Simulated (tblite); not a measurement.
C2H2BrCl5Si.
Numbering: `[Cl:1][CH:2]([Cl:3])[Si@@H:4]([Br:5])[C:6]([Cl:7])([Cl:8])[Cl:9]` (hydrogens: H10 on C2; H11 on Si4)

Computed with GFN2-xTB (tblite), gas phase: L-BFGS steps from a force-field or distance-geometry start until the largest atomic force falls under 0.01 eV/Å.

Step 104: E = -922.2472 eV
```
atom  x, y, z in Å  |  force x, y, z in eV/Å
Cl1    -2.9126   -1.0180    0.0809   -0.024  -0.004   0.025
C2     -1.3307   -0.6155   -0.6327    0.021  -0.002   0.019
Cl3    -1.5458    0.5760   -1.9363    0.002   0.016  -0.019
Si4    -0.2276    0.1347    0.7426    0.004   0.031  -0.027
Br5     0.0807   -1.3886    2.2810   -0.020  -0.039   0.008
C6      1.5080    0.5286   -0.0156   -0.015   0.017   0.009
Cl7     2.0563   -0.8299   -1.0273    0.018  -0.037  -0.005
Cl8     1.4193    1.9917   -1.0158   -0.018   0.033  -0.010
Cl9     2.6917    0.8041    1.2804    0.038   0.006   0.015
H10    -0.9491   -1.5291   -1.0905    0.000   0.006   0.014
H11    -0.7849    1.3487    1.3076   -0.006  -0.026  -0.029
```

Step 105: E = -922.2480 eV
```
atom  x, y, z in Å  |  force x, y, z in eV/Å
Cl1    -2.9247   -0.9823    0.0815    0.013   0.002   0.005
C2     -1.3300   -0.6188   -0.6299   -0.010   0.011   0.008
Cl3    -1.5158    0.5565   -1.9541   -0.004  -0.005   0.000
Si4    -0.2252    0.1289    0.7442    0.012   0.021  -0.022
Br5     0.0807   -1.4021    2.2761   -0.011  -0.032   0.001
C6      1.5074    0.5332   -0.0166   -0.026   0.012   0.009
Cl7     2.0599   -0.8165   -1.0374    0.013  -0.040  -0.009
Cl8     1.4053    2.0016   -1.0079   -0.015   0.038  -0.016
Cl9     2.6948    0.8098    1.2743    0.044   0.003   0.034
H10    -0.9615   -1.5454   -1.0714   -0.007  -0.001   0.012
H11    -0.7855    1.3377    1.3154   -0.009  -0.009  -0.021
```

**Question.** Estimate the geometry and energy of step 106. (The exact step hangs on the optimiser's Hessian estimate; all steps are aligned on step 105, rigid shifts and turns removed.)

**Answer.** E = -922.2485 eV, largest force 0.102 eV/Å
```
atom  x, y, z in Å  |  force x, y, z in eV/Å
Cl1    -2.9425   -0.9062    0.0823    0.054   0.007  -0.032
C2     -1.3265   -0.6267   -0.6240   -0.026   0.010  -0.063
Cl3    -1.4523    0.5007   -2.0021   -0.013  -0.065   0.078
Si4    -0.2219    0.1226    0.7478    0.023  -0.004  -0.004
Br5     0.0817   -1.4244    2.2672    0.000   0.000  -0.026
C6      1.5040    0.5461   -0.0180    0.004   0.011   0.011
Cl7     2.0504   -0.7847   -1.0702   -0.003   0.011   0.013
Cl8     1.3794    2.0356   -0.9794    0.004  -0.016   0.013
Cl9     2.7096    0.8035    1.2636    0.000  -0.002  -0.005
H10    -0.9831   -1.5829   -1.0243   -0.037   0.035   0.027
H11    -0.7934    1.3189    1.3313   -0.006   0.014  -0.011
```

The energy changes by -0.0005 eV. The first-order estimate −F·Δx gives -0.0017 eV and the mean of the old and new forces, exact on a quadratic surface, -0.0002 eV. The step makes an angle of 84° with the force vector and moves no atom by more than 0.097 Å.

The cost below is that of the whole relaxation. Hardware: an Arm Neoverse N1 with one thread (shared host). Cost: 3.0 s wall.
